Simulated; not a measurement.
The radon ion Rn2+, 84 electrons, occupied as [Hg] 6p3 5f1 (not the ground configuration).

All-electron calculation, scalar-relativistic Kohn-Sham, PBEsol, spin-polarised, spherical densities, finite nucleus; open shells are filled with parallel spins first (spin-orbit coupling, left out, can overturn this in heavy ions); Fermi nuclear charge, rms radius 5.6915 fm. Program: a radial shooting solver on a logarithmic mesh with Libxc functionals.

Energy parts (hartree):
total: -23539.5563
kinetic: 26970.3568
electron-nucleus: -58981.0052
Hartree: 8883.8814
exchange-correlation: -412.7893

Orbitals (lengths in bohr, moments of r in powers of bohr; r(90%) holds 90 % of the orbital's charge):
orbital  occ.  eigenvalue (hartree)      <r>   <1/r>  r(90%)
1s up       1             -3621.324  0.01505   109.2  0.0277
1s down     1             -3621.321  0.01505   109.2  0.0277
2s up       1             -660.1777  0.06327   25.69  0.0986
2s down     1             -660.1765  0.06327   25.69  0.0986
2p up       3             -560.2601  0.05800   22.18  0.0948
2p down     3             -560.2580  0.05801   22.18  0.0948
3s up       1             -162.5124   0.1632   9.512   0.240
3s down     1             -162.5102   0.1632   9.512   0.240
3p up       3             -134.2445   0.1660   8.504   0.248
3p down     3             -134.2420   0.1660   8.504   0.248
3d up       5             -107.0782   0.1506   7.948   0.233
3d down     5             -107.0760   0.1506   7.948   0.233
4s up       1             -39.33374   0.3568   4.122   0.511
4s down     1             -39.33053   0.3568   4.122   0.511
4p up       3             -30.07296   0.3818   3.679   0.552
4p down     3             -30.06961   0.3818   3.679   0.552
4d up       5             -19.87799   0.3988   3.317   0.592
4d down     5             -19.87429   0.3988   3.318   0.592
4f up       7              -8.76329   0.4071   2.951   0.639
4f down     7              -8.75909   0.4071   2.952   0.639
5s up       1              -8.19608   0.7687   1.792    1.09
5s down     1              -8.18640   0.7685   1.793    1.09
5p up       3              -5.48759   0.8706   1.544    1.25
5p down     3              -5.47645   0.8695   1.546    1.24
5d up       5              -2.49325    1.076   1.221    1.59
5d down     5              -2.47041    1.067   1.230    1.57
6s up       1              -1.57891    1.804  0.7163    2.57
6s down     1              -1.48630    1.784  0.7287    2.55
6p up       3              -1.00401    2.215  0.5733    3.18
6p down     0              -0.89629    2.221  0.5752    3.22
5f up       1              -0.28670    3.017  0.4479    5.07

The highest occupied level is 5f up at -7.802 eV. The configuration is held as typed, so some empty levels lie below it. The spin density at the nucleus is -31.65 e/bohr^3 (1s -1.93, 2s 0.57, 3s 0.32, 4s 0.41, 5s -0.53, 6s -30.49).

The calculation behind this took 0.25 s on one thread (processor not recorded).
